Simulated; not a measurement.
I45+, configuration [He] 2s2 2p4. Calculated with a radial shooting solver on a logarithmic mesh with Libxc functionals: Dirac Kohn-Sham, LDA (Slater exchange, Perdew-Wang correlation), spin-unpolarised, spherical densities, finite nucleus; open shells fill j = l - 1/2 first; Fermi nuclear charge, rms radius 4.75 fm.

Unscreened Slater integrals over Kohn-Sham orbitals (hartree). Large and small components are both included. Empty in this configuration: 3s1/2.

| integral | value |
|---|---|
| F0(2p3/2,2p3/2) | 9.0963 |
| F2(2p3/2,2p3/2) | 4.3539 |
| F0(2p3/2,2p1/2) | 9.3404 |
| G2(2p3/2,2p1/2) | 4.3082 |
| F0(2p3/2,2s1/2) | 8.4202 |
| G1(2p3/2,2s1/2) | 4.7266 |
| F0(2p3/2,1s1/2) | 12.309 |
| G1(2p3/2,1s1/2) | 2.2693 |
| F0(2p3/2,3s1/2) | 4.3922 |
| G1(2p3/2,3s1/2) | 0.46502 |
| F0(2p1/2,2p1/2) | 9.6120 |
| F0(2p1/2,2s1/2) | 8.6067 |
| G1(2p1/2,2s1/2) | 4.6408 |
| F0(2p1/2,1s1/2) | 13.132 |
| G1(2p1/2,1s1/2) | 2.4176 |
| F0(2p1/2,3s1/2) | 4.4333 |
| G1(2p1/2,3s1/2) | 0.47215 |
| F0(2s1/2,2s1/2) | 7.9945 |
| F0(2s1/2,1s1/2) | 11.345 |
| G0(2s1/2,1s1/2) | 1.2315 |
| F0(2s1/2,3s1/2) | 4.3037 |
| G0(2s1/2,3s1/2) | 0.39113 |
| F0(1s1/2,1s1/2) | 34.711 |
| F0(1s1/2,3s1/2) | 5.1125 |
| G0(1s1/2,3s1/2) | 0.30229 |
| F0(3s1/2,3s1/2) | 3.3624 |

The calculation behind this took 0.04 s on one thread (processor not recorded).
